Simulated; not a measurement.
Stretching the Ge1–H2 bond in CH4Ge (SMILES [CH3][GeH]) (multiplicity 1 held, fragments rigid). Energies count from the point at 1.605 Å.
Geometry at that point (charge 0, multiplicity 1):
```xyz
6

Ge    -0.264    -0.202     0.314
H     -1.283    -0.578    -0.869
C      1.007     0.726    -0.932
H      1.877     1.130    -0.417
H      0.483     1.536    -1.450
H      1.336     0.025    -1.706
```

R- and RO- levels are restricted; in cc, def2 and unpolarised 6-31G sets they are followed outwards from rest. Active spaces are followed from a long bond inwards. Curves can end on different states.

Frozen-core correlation. Filled d and f shells under p-block atoms count as core.

Codes used: unnamed code (Gaussian orbitals). Each number belongs to the level named beside it.

R-PBE/cc-pVTZ gives 91.76 kcal/mol for the energy at R = 5.138 Å.

Question: Predict the shift from PBE, with its sign, for: R-r2SCAN/cc-pVTZ, R-B3LYP/cc-pVTZ, R-wB97X-V/cc-pVTZ, R-MP2/cc-pVTZ, R-CCSD(T)/cc-pVTZ, SC-NEVPT2 on CASSCF(2,2)/cc-pVTZ, FIC-MRCISD+Q on CASSCF(2,2)/cc-pVTZ.

Answer: R-r2SCAN/cc-pVTZ 8.06; R-B3LYP/cc-pVTZ 8.86; R-wB97X-V/cc-pVTZ 37.66; R-MP2/cc-pVTZ 14.94; R-CCSD(T)/cc-pVTZ -43.25; SC-NEVPT2 on CASSCF(2,2)/cc-pVTZ -23.78; FIC-MRCISD+Q on CASSCF(2,2)/cc-pVTZ -19.58 kcal/mol. 4 of 7 lie above PBE; the widest gap is to R-CCSD(T)/cc-pVTZ. At this distance R-CCSD(T) falls far below both multireference levels, which is a failure of restricted coupled cluster on a broken bond and not the bond's true energy.

Doubts at one or more of the structures used: a restricted determinant that unrestricted orbitals would lower (R-PBE/cc-pVTZ, R-r2SCAN/cc-pVTZ, R-B3LYP/cc-pVTZ, R-wB97X-V/cc-pVTZ, R-MP2/cc-pVTZ, R-CCSD(T)/cc-pVTZ); other coupled-cluster roots lie near (R-CCSD(T)/cc-pVTZ); T1 above 0.05 (R-CCSD(T)/cc-pVTZ).

The program is a quantum-chemistry and plane-wave code.
